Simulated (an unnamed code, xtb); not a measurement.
## CH2F3Te+: where a starting geometry ends

The starting geometry of this gas-phase singlet has its atoms placed at random.

```xyz
7

C     0.2741    0.6448   -0.1272
F    -1.0265    1.1070    1.2481
F    -0.3318    0.1877    1.2565
F    -1.0808   -0.6650    0.3804
Te   -0.6943   -0.5814   -1.5974
H    -0.8688    0.8385   -0.2482
H    -0.7513    0.1600    2.1644
```

Task: One run relaxed it with r2SCAN-D4/def2-SVP. What is a likely outcome?

Result: It loosens into CHF2Te + FH, which stay close as a complex (formulas without charges). Distances that change by over a tenth: C1–F3 (1.58 → 3.08 Å). Contacts that open: C1–H6 (1.17 → 2.14 Å), F2–F3 (1.15 → 2.82 Å), Te5–H6 (1.97 → 3.73 Å). Contacts that close: F2–H6 (1.53 → 0.95 Å).

The energy falls by 24.02 eV over 25 steps:

| step | E − E(last) (eV) |
| --- | --- |
| 1 | 24.018 |
| 4 | 5.255 |
| 6 | 2.893 |
| 9 | 0.752 |
| 12 | 0.531 |
| 14 | 0.201 |
| 17 | 0.021 |
| 20 | 0.001 |
| 22 | 0.000 |
| 25 | 0.000 |

Final geometry (Å):

| atom | x (Å) | y (Å) | z (Å) |
| --- | --- | --- | --- |
| C | -0.0011 | 1.0126 | -0.9471 |
| F | -1.1891 | 1.5218 | 0.1849 |
| F | 0.1412 | -0.3676 | 1.8032 |
| F | -1.8384 | -1.2147 | 0.1804 |
| Te | -0.3246 | -0.9942 | -0.9705 |
| H | -1.0404 | 2.4591 | 0.2460 |
| H | -0.2271 | -0.7254 | 2.5798 |

From the same start GFN2-xTB ends elsewhere, differing in C1–F2 (1.28 against 1.72 Å here), C1–H6 (1.09 against 2.14 Å here), F2–H6 (2.00 against 0.95 Å here).

From so rough a start the end depends on the optimiser's path, so another program may land elsewhere. The end wasn't checked by frequencies. Atoms past krypton carry core potentials, without spin–orbit terms. Run with the unnamed code, 96 s on 1 thread of Intel(R) Xeon(R) Platinum 8259CL CPU @ 2.50GHz (Skylake/Cascade Lake), with other jobs on the host.
